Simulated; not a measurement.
Numerical settings for neutral tennessine, [Rn] 5f14 6d10 7s2 7p5. Calculated with a radial shooting solver on a logarithmic mesh with Libxc functionals: non-relativistic Kohn-Sham, PBE, spin-polarised, spherical densities, point nucleus; open shells are filled with parallel spins first (spin-orbit coupling, left out, can overturn this in heavy ions); relativity is left out, which matters for an element this heavy. The defaults (mesh step 0.008 in ln r, mesh end at 40 bohr or more with all orbitals vanishing there, Anderson mixing 0.5 over 9 steps, residual threshold near 1e-9 with the energy settled to 1e-9 hartree or 1e-11 of itself, here a cap of 76 iterations) give E = -45405.914 hartree and 7p at -6.122 eV in 14 iterations. Run on one thread of a shared host, so times are rough (Arm Neoverse V1): 0.32 s of CPU time, 0.32 s wall, 14 iterations on 2728 mesh points. Changes against that run (0 stands for a change within the tolerance of the run):

| setting | iterations | converged | E (mhartree) | e(7p) (meV) | CPU (s) |
|---|---|---|---|---|---|
| mesh step in ln r 0.012 | 14 | yes | 0 | 0 | 0.22 |
| mesh step in ln r 0.08 | 2 | no | diverged | - | 0.02 |
| mesh step in ln r 0.05 | 14 | yes | +2.17 | -0.00413 | 0.07 |
| mesh end (bohr) 2 | 13 | level above zero | +4.05e+04 | +1.76e+05 | 0.23 |
| mesh end (bohr) 400 | 14 | yes | 0 | 0 | 0.31 |
| residual threshold 1e-16 | 76 | no | 0 | 0 | 0.83 |
| residual threshold 1e-05 | 9 | yes | 0 | -0.0718 | 0.24 |
| mixing 0.01 | 21 | yes | 0 | 0 | 0.45 |
| linear mixing, mixing 0.05 | 76 | no | +0.0478 | -75.5 | 1.4 |
| linear mixing, mixing 1 | 76 | no | +2.93e+05 | -6.94e+05 | 5.4 |
| mixing history 3 | 17 | yes | 0 | 0 | 0.34 |
| iteration cap 8 | 8 | no | 0 | -0.0718 | 0.19 |

Settled on a wrong energy, with an occupied level pushed above zero by the early mesh end: mesh end (bohr) 2 (+40.5 hartree). Apart from these: settings that end as converged yet miss the energy by more than 1 mhartree: mesh step in ln r 0.05 (+0.00217 hartree). A mesh that ends early acts as a hard wall.
